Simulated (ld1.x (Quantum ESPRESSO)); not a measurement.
**Building the PAW potential for Cf (Z = 98) (BP86, non-relativistic).**

californium (Cf), PAW, made with ld1.x (Quantum ESPRESSO) 7.5 (BP86, non-relativistic). Core [Xe] 4f14, reference 5d10 5f10 6s2 6p6 6d0 7s1.5 7p0 (charge +0.5). Waves: 6s (bound): rcut 2.35, rcutus 2.80 bohr; 7s (bound): rcut 2.35, rcutus 2.80 bohr; 6p (bound): rcut 2.80, rcutus 3.40 bohr; 7p (bound, empty): rcut 2.80, rcutus 3.40 bohr; 5d (bound): rcut 1.15, rcutus 1.60 bohr; 6d (bound, empty): rcut 1.15, rcutus 1.60 bohr; 5f (bound): rcut 1.00, rcutus 1.25 bohr; 5f channel at 0.95 Ry: rcut 1.00, rcutus 1.25 bohr. Local part: all-electron potential smoothed inside 2.05 bohr (lloc = -2). Core correction: a·sin(br)/r model core, default radius (ld1.x builds one for every PAW set, though the input has nlcc=.false.). Augmentation charge: BESSEL, radius 1.00 bohr.

All-electron outer shells of the reference configuration (BP86, non-relativistic, ld1.x):

```csv
shell,level (eV),outermost node (bohr),outermost maximum (bohr)
5s,-293.60,0.39,0.65
5p,-235.88,0.39,0.66
5d,-133.75,0.39,0.71
6s,-40.80,0.80,1.41
6p,-25.30,0.84,1.55
5f,-15.05,0.38,0.83
7s,-5.62,1.87,3.87
6d,-5.10,0.95,2.18
7p,-3.33,2.17,4.78
```

What the tests gave:

| Property | Result |
| --- | --- |
| Configuration tests | test run stopped at test 2 of 7 (negative rho), 1 before it not solved; not counted: 5d10 5f10 6s2 6p6 6d0 7s2 7p0 (solver errors, printed error -9049 eV) |
| Lowest eigenvalue of the overlap operator | -0.22 (p channel); it is negative, so in a basis up to 400 Ry S is not positive definite and the file is unfit for use |

The ghost test of this file was not conclusive. Its overlap operator is not positive definite in a basis up to 400 Ry (lowest eigenvalue p -0.22), so the file is unfit for use: the generalised eigenproblem breaks down once the basis is large enough, and its test numbers describe a broken file.

Generation and tests took about 2.6 s on one core of a shared server CPU.
